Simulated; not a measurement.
Consider the substitution at a C–C bond: `BCC(N)F` + `O[SiH2]F` → `NC(F)O[SiH2]F` + `BC`.

Isolated molecules relaxed with PBE0-D4/def2-TZVP; ΔE leaves out vibrations. CCSD(T)/CBS adds triple-zeta CCSD(T) − MP2 to the extrapolated MP2 energy (def2 sets, frozen cores). This one scheme is used for every species. DFT in def2-TZVPP. B3LYP here is the variant with VWN-RPA as its local correlation; programs differ in this. Each species was taken in one conformer, which may not be the lowest.

`BCC(N)F`:

```xyz
12

B     0.368    1.759    0.728
C    -0.347    0.397    0.517
C     0.313   -0.569   -0.434
N    -0.348   -1.811   -0.503
F     0.356    0.072   -1.699
H    -0.221    2.674    1.225
H     1.528    1.893    0.465
H    -0.366   -0.058    1.523
H    -1.405    0.521    0.253
H     1.362   -0.734   -0.172
H     0.086   -2.438   -1.166
H    -1.327   -1.704   -0.737
```

`O[SiH2]F`:

Cartesian coordinates in Å:
```
O -0.159 0.099 -1.259
Si 0.212 -0.105 0.315
F -0.869 -1.026 1.042
H -0.904 0.653 -1.494
H 1.510 -0.803 0.348
H 0.210 1.183 1.048
```

`NC(F)O[SiH2]F`:

Cartesian coordinates in Å:
```
N 0.613 -1.242 -1.508
C 0.485 -0.699 -0.227
F 1.565 0.137 0.119
O -0.657 0.063 -0.168
Si -1.034 1.177 0.975
F -0.978 0.497 2.417
H 0.593 -0.522 -2.218
H 1.447 -1.805 -1.595
H 0.491 -1.486 0.533
H -0.098 2.317 0.990
H -2.426 1.563 0.682
```

`BC`:

Cartesian coordinates in Å:
```
B 0.802 0.336 0.132
C -0.581 -0.327 -0.082
H 1.111 0.785 1.199
H 1.566 0.476 -0.781
H -1.032 -0.760 0.812
H -1.230 0.521 -0.365
H -0.635 -1.031 -0.915
```

(1) Is it downhill or uphill in electronic energy at CCSD(T)/CBS, and by how much? (An estimate is asked.)

(2) What do these levels give: PBE0-D4, ωB97M-V, PBE0, B3LYP, CCSD(T)/def2-TZVPP, HF/def2-QZVPP? (An estimate is asked.)

Largest T1 diagnostic among the species: 0.012.

Results:

(1) The program gave: Uphill: ΔE = +4.6 kcal/mol.

(2) The calculation gave: PBE0-D4 3.0, ωB97M-V 3.0, PBE0 3.1, B3LYP 2.4, CCSD(T)/def2-TZVPP 3.6, HF/def2-QZVPP 1.2 kcal/mol.

In def2-TZVPP, CCSD(T) changes the Hartree–Fock value by +2.5 kcal/mol (the triples alone add +0.0 kcal/mol) and MP2 changes it by +3.4 kcal/mol.

Wall times of runs on species here (6 to 12 atoms): PBE0-D4/def2-TZVPP single point (4 runs), 1.3 to 3.4 s each on 2 to 4 threads; B97M-V/def2-TZVPP single point (2 runs), 3.1 to 4.7 s each on 2 threads; wB97M-V/def2-TZVPP single point (4 runs), 3.8 to 13 s each on 2 to 4 threads; PBE0-D4/def2-TZVP relaxation (4 runs), 12 to 55 s each on 2 to 4 threads; PBE0-D4/def2-TZVP vibrational analysis (2 runs), 38 s each on 2 threads; CCSD(T)/def2-TZVPP single point (4 runs), 7 s to 6.3 min each on 2 to 4 threads. The processor was Arm Neoverse V1 (where recorded). Some hosts were shared, and the program was a development build.
